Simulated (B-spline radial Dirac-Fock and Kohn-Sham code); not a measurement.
**Scattering functions of Lr⁹⁶⁺**

System: Lr⁹⁶⁺, configuration [He] 2s2 2p3.

Input file task.json (cfg lists n, l and occupation; rrms is the nuclear radius in fm):

```json
{"items": [{
  "Z": 103,
  "q": 96,
  "cfg": [[1, 0, 2], [2, 0, 2], [2, 1, 3]],
  "A": 266,
  "rrms": 5.9465,
  "do": ["scatter"],
  "s": [0.0, 0.05, 0.06, 0.08, 0.1, 0.13, 0.16, 0.2, 0.26, 0.33, 0.42, 0.54, 0.69, 0.88, 1.13, 1.44, 1.84, 2.34, 2.99, 3.82, 4.88, 6.23, 7.95],
  "pz": [0, 0.1, 0.2, 0.3, 0.4, 0.5, 0.6, 0.8, 1.0, 1.2, 1.4, 1.6, 1.8, 2.0, 2.5, 3.0, 4.0, 5.0, 7.0, 10.0, 15.0, 20.0, 30.0, 40.0, 60.0, 100.0],
  "hv_scatter": [5000, 10000, 17479.3, 20000, 30000, 100000, 200000, 1000000]
}]}
```

Run with: `python xray_run.py task.json out`

Level of theory: configuration-average Dirac-Fock orbitals; a radial finite-basis atomic code. f₀ is the Fourier transform of the spherical electron density, S the Waller-Hartree incoherent function, and s = sin θ/λ.

| s (Å⁻¹) | f₀ | S |
| --- | --- | --- |
| 0 | 7.000 | 0.000 |
| 0.05 | 7.000 | 0.000 |
| 0.06 | 7.000 | 0.000 |
| 0.08 | 6.999 | 0.001 |
| 0.1 | 6.999 | 0.001 |
| 0.13 | 6.998 | 0.002 |
| 0.16 | 6.998 | 0.003 |
| 0.2 | 6.996 | 0.005 |
| 0.26 | 6.994 | 0.009 |
| 0.33 | 6.990 | 0.014 |
| 0.42 | 6.984 | 0.023 |
| 0.54 | 6.973 | 0.037 |
| 0.69 | 6.956 | 0.061 |
| 0.88 | 6.928 | 0.099 |
| 1.13 | 6.882 | 0.162 |
| 1.44 | 6.810 | 0.260 |
| 1.84 | 6.694 | 0.416 |
| 2.34 | 6.516 | 0.653 |
| 2.99 | 6.236 | 1.016 |
| 3.82 | 5.819 | 1.537 |
| 4.88 | 5.230 | 2.235 |
| 6.23 | 4.465 | 3.073 |
| 7.95 | 3.585 | 3.943 |

f₀ starts at the number of electrons, 7. The sum of ⟨r²⟩ over the electrons is 0.01269 bohr².

Values without a named source are computed, but for edge energies of neutral atoms, which are taken from tables.
